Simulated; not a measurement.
Intended: C2H7S (SMILES CC[SH2+]), charge +1, singlet, at a GFN2-xTB geometry, CCSD/6-31G.

Input for the program:
Input:
```yaml
crystal:
  periodic: [true, true, true]
  atoms:
    - {symbol: C, position_ang: [1.53145653, 0.73564742, 0.10694436]}
    - {symbol: C, position_ang: [0.02726540, 0.87468496, 0.06850411]}
    - {symbol: S, position_ang: [-0.75523355, -0.79638233, -0.18004300]}
    - {symbol: H, position_ang: [-1.99146346, -0.50823109, 0.28749942]}
    - {symbol: H, position_ang: [-0.37068924, 1.30238251, 0.98666784]}
    - {symbol: H, position_ang: [-0.29446314, 1.46595224, -0.78878956]}
    - {symbol: H, position_ang: [1.96823129, 1.72963885, 0.17858664]}
    - {symbol: H, position_ang: [1.86336116, 0.16284318, 0.96947556]}
    - {symbol: H, position_ang: [1.91447533, 0.27099735, -0.79813333]}
    - {symbol: H, position_ang: [-0.35804669, -1.34346000, 0.99269072]}
basis:
  gaussian:
    orbitals: 6-31G
total_charge: 1
magnetization: {spin_polarized: false}
correlation: {method: ccsd}
```

Output, abridged:

```
Error: YAML parse error: error: line 2 column 3: crystal: missing field `lattice` (a structure is typed as `lattice` and `atoms`, a molecule's as `atoms` in Å alone, or read from a run's directory, `checkpoint`)
 --> <input>:2:3
  |
1 | crystal:
2 |   periodic: [true, true, true]
  |   ^ crystal: missing field `lattice` (a structure is typed as `lattice` and `atoms`, a molecule's as `atoms` in Å alone, or read from a run's directory, `checkpoint`)
3 |   atoms:
4 |     - {symbol: C, position_ang: [1.53145653, 0.73564742, 0.10694436…
  |
```

**Question.** Why isn't this the intended calculation, and what should change?

**Answer.** periodic was left true beside a Gaussian basis. The program stops before any SCF cycle: `Error: YAML parse error: error: line 2 column 3: crystal: missing field 'lattice' (a structure is typed as 'lattice' and 'atoms', a molecule's as 'atoms' in Å alone, or read from a run's directory, 'checkpoint')`. Mend: periodic: [false, false, false].
```diff
 crystal:
-  periodic: [true, true, true]
+  periodic: [false, false, false]
   atoms:
```
The mended run converges to -477.23484 Eh.
